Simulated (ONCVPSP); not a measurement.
**Pseudopotentials across the periodic table**

Generated with ld1.x 7.5 (TM, RRKJ, ultrasoft, PAW), atompaw 4.2 or ONCVPSP 4.0.1. The cutoff is in Ry: for ld1.x and atompaw files where the sum of valence levels is converged to 10 mRy in a Bessel basis, for ONCV files where the hardest occupied wave has 1 mHa per electron of residual kinetic energy. The error is the largest all-electron minus pseudo excitation energy over each file’s own test configurations (ionisations up to +4, promotions, holes and added fractions of an electron), all of which were solved. The labels leave out finer settings (local radius, basis sizes, second energies), which also bear on the numbers. Spin-polarised tests are not counted. The rows are a selection from randomly drawn settings: files with unsolved tests, undetermined cutoffs or missed reference levels are left out.

A true bound ghost makes a file unfit for plane-wave use even where its test errors are small: the radial tests pick states by their node count and pass the ghost by.

```tsv
element	potential	cutoff (Ry)	largest error (meV)	bound ghosts
Be	ONCV, PBE, scalar-relativistic, rc 1.75/1.90 (sp), local smoothed, core correction yes, reference 2s1.5, qcut 3/4.9, projectors 2/2	11	+22	none
Rh	ONCV, PBEsol, scalar-relativistic, rc 1.55/1.30/1.85 (spd), local smoothed, core correction yes, reference 4s2 4p6 4d7, qcut 5.8/8.9/9.8, projectors 1/3/2	70	+1518	none
Cs	ONCV, LDA (Perdew-Wang 92), scalar-relativistic, rc 2.35/2.55/2.70 (spd), local smoothed, core correction yes, reference 5s2 5p6 6s1, qcut 4.5/4.2/3.6, projectors 2/2/3	14	-78	none
Pm	ONCV, LDA (Perdew-Wang 92), scalar-relativistic, rc 2.35/2.15/3.80 (spd), local smoothed, core correction yes, reference 5s2 5p6 5d1 6s1.5, qcut 4.7/6.3/2.5, projectors 3/1/1	25	-45	none
W	ONCV, PBE, scalar-relativistic, rc 1.50/1.55/2.20/0.80 (spdf), local smoothed, core correction no, reference 4f14 5s2 5p6 5d4 6s2, qcut 7.8/9.1/7.4/18.5, projectors 2/1/2/2	349	-12	s, p
```

(1) Fill in the row for O: ONCV, PBE, scalar-relativistic, rc 0.70/1.10/0.95 (spd), local smoothed, core correction yes, reference 2s2 2p4, qcut 10.5/13.2/10.6, projectors 2/2/2.

(2) Fill in the row for Pu: ONCV, PBE, scalar-relativistic, rc 2.35/2.75/3.00/1.60 (spdf), local smoothed, core correction yes, reference 5f6 6s2 6p6 7s1, qcut 6.6/5.6/3.7/9.3, projectors 2/3/2/3.

(3) Fill in the row for O: ONCV, PBEsol, scalar-relativistic, rc 0.95/2.10 (sp), local smoothed, core correction no, reference 2s1 2p5, qcut 7/7.2, projectors 2/3.

Answers

(1) cutoff 235 Ry, largest error +145 meV, bound ghosts: s.

(2) cutoff 76 Ry, largest error +54 meV, bound ghosts: s.

(3) cutoff 108 Ry, largest error +1200 meV, bound ghosts: none.

Time and hardware: 8 timed runs behind this needed 1.9 to 7.5 s of wall time each (median 4.4 s), on one thread (processor not recorded).
